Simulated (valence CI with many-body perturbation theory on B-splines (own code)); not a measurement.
# Level structure of Th L

Method: relativistic CI+MBPT: five valence electrons over a frozen Dirac-Fock core [Kr], radial functions for each j: 7 s, 7 p, 8 d, 6 f, 4 g, 1 h, with the one-electron correlation potential Σ1, the two-electron term Σ2, the three-electron term Σ3, Breit, model QED; selected CI, second order for the rest (own B-spline code, finite nucleus).

The last digits are not significant, and no measured levels were compared; by estimate large intervals hold to a few tenths of a per cent, small ones and those within an open d or f shell to about a per cent. The list stops below the first excitations out of the core. Only levels of the ground parity were solved; by the run's estimate the other parity begins above the list, which can be wrong where configurations are misplaced.

Levels 1 to 36 of 36, with energies above the lowest level, (4d3/2^4 4d5/2) J=5/2. "Leading %" is the weight of the configuration and term that name the level; weights of strongly mixed levels are sums over their largest components and can fall short. In the jj column 3d3/2^4 stands for four electrons in 3d with j = 3/2. Lifetimes count E1, E2, E3, M1 and M2 decay at the calculated energies, and are blank where another channel may lead or the interval is too uncertain; long ones can be off by a factor of two.

```csv
No.,Configuration,Term,J,E (eV),Leading %,Lifetime,g,Second component,Leading jj
1,4d5,2D,5/2,0.00,27,,1.251,23 % 4d5 4P,4d3/2^4 4d5/2 (98 %)
2,4d5,6S,5/2,44.05,32,721 ns,1.330,22 % 4d5 2F,4d3/2^3 4d5/2^2 (97 %)
3,4d5,4G,7/2,49.96,30,1.56 μs,1.170,25 % 4d5 2F,4d3/2^3 4d5/2^2 (99 %)
4,4d5,4D,3/2,50.81,38,739 ns,1.132,26 % 4d5 4P,4d3/2^3 4d5/2^2 (99 %)
5,4d5,2H,11/2,51.20,46,,1.096,29 % 4d5 4G,4d3/2^3 4d5/2^2 (99 %)
6,4d5,2G,9/2,53.67,35,1.23 ms,1.132,23 % 4d5 4G,4d3/2^3 4d5/2^2 (99 %)
7,4d5,2D,5/2,55.54,38,42.5 μs,1.125,23 % 4d5 4D,4d3/2^3 4d5/2^2 (98 %)
8,4d5,4P,1/2,57.58,36,212 μs,1.740,35 % 4d5 2S,4d3/2^3 4d5/2^2 (96 %)
9,4d5,2F,7/2,57.62,40,34.3 μs,1.063,36 % 4d5 2G,4d3/2^3 4d5/2^2 (99 %)
10,4d5,2D,3/2,66.81,65,9.75 μs,0.804,17 % 4d5 4F,4d3/2^3 4d5/2^2 (96 %)
11,4d5,6S,5/2,93.35,38,369 ns,1.334,26 % 4d5 2D,4d3/2^2 4d5/2^3 (96 %)
12,4d5,4D,7/2,98.02,52,642 ns,1.212,42 % 4d5 4G,4d3/2^2 4d5/2^3 (99 %)
13,4d5,4G,11/2,98.76,51,956 ns,1.095,49 % 4d5 2I,4d3/2^2 4d5/2^3 (99 %)
14,4d5,4G,9/2,99.51,64,958 ns,1.144,34 % 4d5 2G,4d3/2^2 4d5/2^3 (99 %)
15,4d5,4D,1/2,101.49,79,513 ns,0.428,18 % 4d5 2S,4d3/2^2 4d5/2^3 (99 %)
16,4d5,2I,13/2,101.82,100,,1.070,,4d3/2^2 4d5/2^3 (100 %)
17,4d5,4P,3/2,102.57,54,389 ns,1.163,35 % 4d5 4F,4d3/2^2 4d5/2^3 (98 %)
18,4d5,2F,5/2,102.98,42,687 ns,1.020,33 % 4d5 4D,4d3/2^2 4d5/2^3 (98 %)
19,4d5,2H,9/2,106.12,52,608 ns,1.105,47 % 4d5 4F,4d3/2^2 4d5/2^3 (100 %)
20,4d5,2G,7/2,107.15,61,1.93 μs,0.985,35 % 4d5 2F,4d3/2^2 4d5/2^3 (99 %)
21,4d5,4F,5/2,107.87,65,563 ns,1.053,26 % 4d5 2D,4d3/2^2 4d5/2^3 (99 %)
22,4d5,2D,3/2,107.95,82,1.46 μs,0.865,17 % 4d5 4D,4d3/2^2 4d5/2^3 (96 %)
23,4d5,4P,1/2,111.13,49,792 ns,1.745,43 % 4d5 2P,4d3/2^2 4d5/2^3 (93 %)
24,4d5,2G,7/2,111.60,48,1.14 μs,1.031,32 % 4d5 2F,4d3/2^2 4d5/2^3 (98 %)
25,4d5,2G,9/2,115.90,81,2.09 μs,1.104,10 % 4d5 2H,4d3/2^2 4d5/2^3 (99 %)
26,4d5,2P,3/2,122.86,74,2.01 μs,1.182,23 % 4d5 2D,4d3/2^2 4d5/2^3 (98 %)
27,4d5,2D,5/2,125.30,81,1.24 μs,1.179,9 % 4d5 2F,4d3/2^2 4d5/2^3 (97 %)
28,4d5,4P,5/2,148.38,33,250 ns,1.256,25 % 4d5 2F,4d3/2 4d5/2^4 (98 %)
29,4d5,2F,7/2,153.27,28,363 ns,1.183,26 % 4d5 4F,4d3/2 4d5/2^4 (99 %)
30,4d5,4D,3/2,154.53,32,293 ns,1.017,28 % 4d5 2D,4d3/2 4d5/2^4 (99 %)
31,4d5,2H,11/2,154.60,53,469 ns,1.075,27 % 4d5 2I,4d3/2 4d5/2^4 (99 %)
32,4d5,2G,9/2,157.63,49,510 ns,1.118,20 % 4d5 4F,4d3/2 4d5/2^4 (98 %)
33,4d5,2D,5/2,159.83,56,466 ns,1.110,23 % 4d5 2F,4d3/2 4d5/2^4 (97 %)
34,4d5,2G,7/2,161.50,48,505 ns,1.023,37 % 4d5 2F,4d3/2 4d5/2^4 (99 %)
35,4d5,2P,1/2,164.35,42,499 ns,1.396,39 % 4d5 2S,4d3/2 4d5/2^4 (96 %)
36,4d5,2D,3/2,172.92,73,406 ns,0.853,15 % 4d5 2P,4d3/2 4d5/2^4 (97 %)
```

The ionisation energy to 4d4 3P_0 of the next ion comes out as 2739.1 eV (NIST: 2737 ± 4 eV (theoretical)). All 36 levels together are meant to be complete up to 177.14 eV.

Time and hardware: the calculation behind this took 4 min of wall time on one thread of Arm Neoverse V1. The host was shared, so the time is rough.
